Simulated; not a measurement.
Results of a calculation; reference values are marked as such.
Initial-state core-level shifts of the fermium ion Fm+ when its valence configuration changes from [Rn] 5f12 7s1. Level of theory: scalar-relativistic Kohn-Sham, LDA (Slater exchange, Perdew-Wang correlation), spin-polarised, spherical densities, finite nucleus; open shells are filled with parallel spins first (spin-orbit coupling, left out, can overturn this in heavy ions); Fermi nuclear charge, rms radius 5.89 fm (estimated from 0.836 A^(1/3) + 0.57 fm) (a radial shooting solver on a logarithmic mesh with Libxc functionals). Shifts are changes of the shell-averaged eigenvalues in eV (positive: less bound); the change of the density at the nucleus, which sets a Mossbauer isomer shift, is in e/bohr^3, on a base of 1.362e+07.

valence                4p       4f       5s       5p  density at nucleus
5f11 7s2           -7.211   -7.242   -7.146   -7.051                +597
5f12 7p1           -1.755   -1.753   -1.759   -1.763                -338
5f11 6d1 7s1       -5.813   -5.845   -5.736   -5.632                +196
5f10 6d1 7s2      -13.501  -13.572  -13.291  -13.052                +848
5f11 7p2          -10.488  -10.516  -10.423  -10.330                -176
5f13               +6.078   +6.101   +6.071   +6.014                -450
5f12 6d1           +0.871   +0.870   +0.885   +0.894                -331
5f11.5 7p1.5       -6.026   -6.038   -6.005   -5.966                -262
5f11.5 6d1 7s0.5   -2.349   -2.365   -2.311   -2.260                 -87

Run times: 10 timed runs behind this needed 0.34 to 0.36 s of wall time each (median 0.35 s), on one thread (processor not recorded).
